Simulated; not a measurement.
```yaml
crystal:
  periodic: [false, false, false]
  atoms:
    - {symbol: Br, position_ang: [-1.786524, -0.685166, -0.072197]}
    - {symbol: C, position_ang: [-0.314389, 1.853620, -0.988851]}
    - {symbol: C, position_ang: [-0.053571, 1.450227, -1.303760]}
    - {symbol: C, position_ang: [0.080905, 0.605462, -1.132311]}
    - {symbol: C, position_ang: [-0.066657, 0.388177, -0.210493]}
    - {symbol: C, position_ang: [-0.321197, 1.182339, 0.267848]}
    - {symbol: C, position_ang: [-0.452334, 1.740986, -0.069174]}
    - {symbol: I, position_ang: [-0.527667, 1.011062, 1.464211]}
    - {symbol: C, position_ang: [-0.596568, -1.091953, 0.243058]}
    - {symbol: C, position_ang: [-0.434510, -1.941273, 0.565337]}
    - {symbol: C, position_ang: [0.438393, -1.858453, 0.799565]}
    - {symbol: C, position_ang: [0.980023, -1.329485, 0.826292]}
    - {symbol: C, position_ang: [0.971496, -0.704030, 0.387556]}
    - {symbol: C, position_ang: [0.098798, -0.389783, 0.154032]}
    - {symbol: H, position_ang: [-0.485856, 2.829014, -1.103368]}
    - {symbol: H, position_ang: [0.073901, 1.329835, -1.922135]}
    - {symbol: H, position_ang: [0.333624, 0.034728, -1.545675]}
    - {symbol: H, position_ang: [-0.766944, 2.219098, 0.352168]}
    - {symbol: H, position_ang: [-0.850184, -2.420242, 0.629691]}
    - {symbol: H, position_ang: [0.485093, -2.834955, 1.226882]}
    - {symbol: H, position_ang: [1.567894, -1.481013, 0.890618]}
    - {symbol: H, position_ang: [1.301359, -0.211959, 0.373959]}
basis:
  gaussian: {orbitals: def2-SVPD, nuclear_model: gaussian}
total_charge: -1
magnetization: {spin_polarized: true, initial_magnetization: 1}
hamiltonian: {xc: {name: r2SCAN50}, dispersion: d3bjatm}
scf: {omitted_lower_state_checks: [starts]}
```

```sh
$ dft run in.yaml --threads 4 --pin off --events-out ev --progress --plain --max-ram 6963MiB
```

(1) Does this run fit into the memory that it is given?

## Answers

(1) No. It has 380 basis functions, and the program plans for 8 GiB where 7 GiB are given.

Timing: the run behind this (22 atoms in its input) lasted 97 s of wall time on 4 threads of AMD EPYC 9R45. The host was shared with other jobs. The program was a development build.
